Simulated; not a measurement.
Values are calculated unless marked as measured or tabulated.
Q: These are the eigenvalues of the occupied orbitals of an atom or ion with whole-number occupations (hartree). Code: a radial shooting solver on a logarithmic mesh with Libxc functionals. Model: Dirac Kohn-Sham, PW91, spin-unpolarised, spherical densities, finite nucleus; Fermi nuclear charge, rms radius of each element as measured or else 0.836 A^(1/3) + 0.57 fm.

1s1/2: -6695.813
2s1/2: -1348.021
2p1/2: -1312.896
2p3/2: -953.2542
3s1/2: -358.9855
3p1/2: -341.7254
3p3/2: -255.1645
3d3/2: -227.9039
3d5/2: -212.7660
4s1/2: -101.1680
4p1/2: -92.74597
4p3/2: -68.27846
4d3/2: -55.10189
4d5/2: -51.07182
4f5/2: -33.75720
4f7/2: -32.58106
5s1/2: -25.50964
5p1/2: -21.78453
5p3/2: -14.89515
5d3/2: -9.45273
5d5/2: -8.46686
6s1/2: -4.29821
6p1/2: -3.00386
5f5/2: -2.12368
5f7/2: -1.92676
6p3/2: -1.66298
7s1/2: -0.29582
6d3/2: -0.26721
6d5/2: -0.17908

Which element is it, and in what charge state? The configuration may be excited. Open shells, if any, fill j = l - 1/2 first.

A: Z = 110, darmstadtium, charge 0: Ds in [Rn] 5f14 6d9 7s1. The list shows which subshells hold electrons but not how many an open one holds; the 1s level, -6695.8 hartree, gives Z - s = 115.7 by -(Z - s)^2/2, which with screening and relativity narrows Z to a few neighbours, and the depths of the outer levels then fix element, charge and occupations together.

Timing: the run behind this took 0.16 s (wall time) on one thread (processor not recorded).
